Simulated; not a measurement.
Reactions of BClH₅NSi (`NB[SiH2]Cl`).

Computed with an electronic-structure code on PBE0-D4/def2-TZVP structures; ΔE is electronic, products minus reactants. CCSD(T)/CBS is the MP2 limit (def2-TZVPP, def2-QZVPP) plus CCSD(T) − MP2 in def2-TZVPP, frozen cores. This one scheme is used for every species. Functionals use def2-TZVPP. B3LYP here is the variant with VWN-RPA as its local correlation; programs differ in this. For Ge outer-core shells are correlated without core-valence functions, which leaves a few kJ/mol of doubt a bond. Scalar relativity is left out up to krypton. Each species was taken in one conformer, which may not be the lowest.

```
                                                           reaction  CCSD(T)/CBS(def2) (eV)
      `NB[SiH2]Cl` + `S[SiH](Cl)Cl` → `Cl[SiH2]S[SiH](Cl)Cl` + `BN`                   -0.84
                        `NB[SiH2]Cl` + `BOC` → `CO[SiH2]Cl` + `BBN`                       ?
                      `NB[SiH2]Cl` + `CBC` → `CB(C)BN` + `[SiH3]Cl`                    0.15
          `NB[SiH2]Cl` + `O[SiH](O)S` → `O[SiH](O)S[SiH2]Cl` + `BN`                   -0.90
          `NB[SiH2]Cl` + `O[SiH2]OBF` → `O[SiH2]O[SiH2]Cl` + `NBBF`                    0.42
                            `NB[SiH2]Cl` + NH₃ → `NBN` + `[SiH3]Cl`                   -1.05
`NB[SiH2]Cl` + `[OH][GeH2][F]` → `N[BH][GeH]([OH])[F]` + `[SiH3]Cl`                   -0.24
                         `NB[SiH2]Cl` + CH₃OH → `CO[SiH2]Cl` + `BN`                       ?
          `NB[SiH2]Cl` + `O[SiH](O)F` → `O[SiH](F)O[SiH2]Cl` + `BN`                       ?
                            `NB[SiH2]Cl` + H₂O → `NBO` + `[SiH3]Cl`                   -1.31
```

(1) Fill in the missing values. (An estimate is asked.)

Largest T1 diagnostic: 0.015, for `NBBF`.

Answers

(1) The program gave: `NB[SiH2]Cl` + `BOC` → `CO[SiH2]Cl` + `BBN`: +0.56 eV; `NB[SiH2]Cl` + CH₃OH → `CO[SiH2]Cl` + `BN`: -1.26 eV; `NB[SiH2]Cl` + `O[SiH](O)F` → `O[SiH](F)O[SiH2]Cl` + `BN`: -1.42 eV.

Wall-clock times of runs on species here (3 to 14 atoms): PBE0-D4/def2-TZVPP single point (24 runs), 0.2 to 15 s each on 2 to 4 threads, plus one NVIDIA H100 GPU for one of the runs; PBE0-D4/def2-TZVP vibrational analysis (21 runs), 0.8 s to 2.6 min each on 2 to 4 threads, plus one NVIDIA H100 GPU for one of the runs. They ran on various AMD EPYC, Arm Neoverse and Intel Xeon processors (where recorded). Some hosts and some GPUs were shared, so the times are rough. The program was a development build.
